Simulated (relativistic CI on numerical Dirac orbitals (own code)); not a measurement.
Calculated levels, Ts¹¹²⁺

Computed by Dirac-Coulomb-Breit CI, separate exchange-only KLI orbitals for each configuration, model QED (radiative potential, 1s self-energy scaled to tabulated hydrogen-like ionisation energies up to Z = 110 and extrapolated), unscaled Slater integrals (own radial code, finite nucleus).

Configuration list (outside the closed core 1s2): 2s²2p, 2s2p², 2p³, 2s²3s, 2s²3p, 2s²3d, 2p²3s, 2s2p3s, 2p²3p, 2s²4s, 2p²3d, 2s²4p, 2s2p3p, 2s²4d, 2s²4f, 2s2p3d. Levels of other configurations are missing.

The lowest level is 2s²2p ²P°1/2, with 100 % of that term; Hund's rules for 2s²2p give ²P° with J = 1/2, in agreement.

| No. | Configuration | Term | J | E (eV) | % | Landé g | jj configuration (%) |
| --- | --- | --- | --- | --- | --- | --- | --- |
| 1 | 2s²2p | ²P° | 1/2 | 0.0 | 100 | 0.503 | 2p1/2 (100) |
| 2 | 2s2p²(3P) | ⁴P | 1/2 | 447.5 | 45 | 1.855 | 2s 2p1/2^2 (100) |
| 3 | 2s²2p | ²P° | 3/2 | 14782.4 | 98 | 1.237 | 2p3/2 (98) |
| 4 | 2s2p²(3P) | ⁴P | 3/2 | 15007.2 | 89 | 1.552 | 2s 2p1/2 2p3/2 (100) |
| 5 | 2s2p²(1D) | ²D | 5/2 | 15034.8 | 66 | 1.213 | 2s 2p1/2 2p3/2 (100) |
| 6 | 2s2p²(1D) | ²D | 3/2 | 15205.6 | 60 | 0.905 | 2s 2p1/2 2p3/2 (100) |
| 7 | 2s2p²(3P) | ²P | 1/2 | 15213.5 | 67 | 1.274 | 2s 2p1/2 2p3/2 (100) |
| 8 | 2p³ | ²P° | 3/2 | 15651.3 | 49 | 1.239 | 2p3/2 (98) |
| 9 | 2s2p²(3P) | ⁴P | 5/2 | 29844.3 | 66 | 1.356 | 2s 2p3/2^2 (100) |
| 10 | 2s2p²(1S) | ²S | 1/2 | 30068.9 | 67 | 1.836 | 2s 2p3/2^2 (100) |
| 11 | 2s2p²(3P) | ²P | 3/2 | 30073.2 | 56 | 1.116 | 2s 2p3/2^2 (100) |
| 12 | 2p³ | ⁴S° | 3/2 | 30314.7 | 56 | 1.384 | 2p1/2 2p3/2^2 (100) |
| 13 | 2p³ | ²D° | 5/2 | 30321.2 | 100 | 1.090 | 2p1/2 2p3/2^2 (100) |
| 14 | 2p³ | ²P° | 1/2 | 30452.3 | 100 | 0.503 | 2p1/2 2p3/2^2 (100) |
| 15 | 2s²3s | ²S | 1/2 | 35612.3 | 96 | 1.934 | 3s (96) |
| 16 | 2s²3p | ²P° | 1/2 | 35731.8 | 88 | 0.634 | 3p1/2 (88) |
| 17 | 2s2p3s | ⁴P° | 1/2 | 35823.2 | 87 | 2.309 | 2s 2p1/2 3s (97) |
| 18 | 2s2p3s | ⁴P° | 3/2 | 35845.8 | 56 | 1.429 | 2s 2p1/2 3s (100) |
| 19 | 2s2p3p | ⁴D | 1/2 | 35908.6 | 73 | 0.164 | 2s 2p1/2 3p1/2 (100) |
| 20 | 2s2p3p | ⁴D | 3/2 | 35927.6 | 37 | 0.983 | 2s 2p1/2 3p1/2 (100) |
| 21 | 2s2p3s | ²P° | 1/2 | 35953.1 | 93 | 0.514 | 2s 2p1/2 3s (94) |
| 22 | 2s2p3p | ⁴P | 1/2 | 36087.0 | 43 | 1.806 | 2s 2p1/2 3p1/2 (97) |
| 23 | 2p²(3P)3s | ⁴P | 1/2 | 36365.4 | 43 | 1.935 | 2p1/2^2 3s (95) |
| 24 | 2p²(1S)3p | ²P° | 1/2 | 36429.3 | 46 | 0.601 | 2p1/2^2 3p1/2 (96) |
| 25 | 2s²3p | ²P° | 3/2 | 40106.3 | 97 | 1.291 | 3p3/2 (97) |
| 26 | 2s²3d | ²D | 3/2 | 40189.0 | 95 | 0.760 | 3d3/2 (95) |
| 27 | 2s2p3p | ⁴P | 3/2 | 40312.7 | 35 | 1.415 | 2s 2p1/2 3p3/2 (100) |
| 28 | 2s2p3p | ²D | 5/2 | 40338.1 | 44 | 1.244 | 2s 2p1/2 3p3/2 (100) |
| 29 | 2s2p3p | ²D | 3/2 | 40356.2 | 45 | 1.132 | 2s 2p1/2 3p3/2 (99) |
| 30 | 2s2p3p | ²P | 1/2 | 40361.9 | 44 | 1.366 | 2s 2p1/2 3p3/2 (100) |

Energies count from the lowest computed level; ° marks odd parity. Percentages are summed over parent terms; the parents shown are those of the largest component, closed shells are left out there. Filled j subshells are mostly left out of the jj labels.

The mean weight of the leading LS term, summed over parents, in these 30 levels is 68 %, and that of the leading jj configuration (from the same eigenvectors) 98 %, so jj coupling describes them better and the LS labels are nominal.

At this charge energies of transitions that change n are usually good to better than 1 %, and those within a shell (Δn = 0) to a few per cent.

LS names give the leading component of a level, which can be under half, so a name can repeat, a term be missing and a line seem to break the LS rules.

Run time: the calculation behind this took 0.39 s on one thread (processor not recorded).
